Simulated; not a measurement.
A nudged elastic band was laid between two geometries of CH5ClFGa (9 atoms, charge 0, multiplicity 1).

These are results of an electronic-structure code, RKS PBE-D4/def2-SVP, not measurements.

```yaml
movable_images: 8
climbing_image: no
spring: 5.0 eV/Å²
optimiser: quadratic models (default)
start_path: through a guess of the saddle point
force_threshold: 0.05 eV/Å
iteration_limit: 60
end_points: relaxed
```

First end point:

```xyz
9
Properties=species:S:1:pos:R:3
Ga 0.029 -0.026 -0.053
Cl -0.171 0.173 2.220
H 1.515 0.223 -0.489
C -1.723 0.015 -0.931
H -2.360 -0.801 -0.536
H -2.218 0.982 -0.711
H -1.631 -0.097 -2.029
F 0.173 -2.112 0.672
H 0.070 -1.669 1.546
```

Last end point:

```xyz
9
Properties=species:S:1:pos:R:3
Ga 0.009 0.002 -0.013
Cl -0.215 0.046 2.265
H 1.478 0.361 -0.428
C -1.729 0.022 -0.917
H -2.461 -0.580 -0.345
H -2.103 1.065 -0.974
H -1.648 -0.376 -1.948
F 0.242 -2.117 0.575
H 0.111 -1.735 1.474
```

(1) What changes between the two ends?

(2) What energy profile does the band end with?

Answers

(1) No bond is made or broken.

(2) The forces met the threshold. The highest image is number 0 of 0 to 9, 0.000 eV above the first end and 0.002 eV above the last; the last end lies 0.002 eV below the first. The highest image is an end point: on this band no image between the ends rises above it.

| image | path coordinate (Å) | energy (eV) |
| --- | --- | --- |
| 0 | 0.00 | 0.000 |
| 1 | 0.07 | -0.001 |
| 2 | 0.14 | -0.001 |
| 3 | 0.21 | -0.001 |
| 4 | 0.28 | -0.001 |
| 5 | 0.35 | -0.001 |
| 6 | 0.42 | -0.002 |
| 7 | 0.49 | -0.002 |
| 8 | 0.56 | -0.002 |
| 9 | 0.63 | -0.002 |

Time of the run: 2.3 min on 2 threads of Arm Neoverse V1 (shared host), peak memory 0.16 GiB.
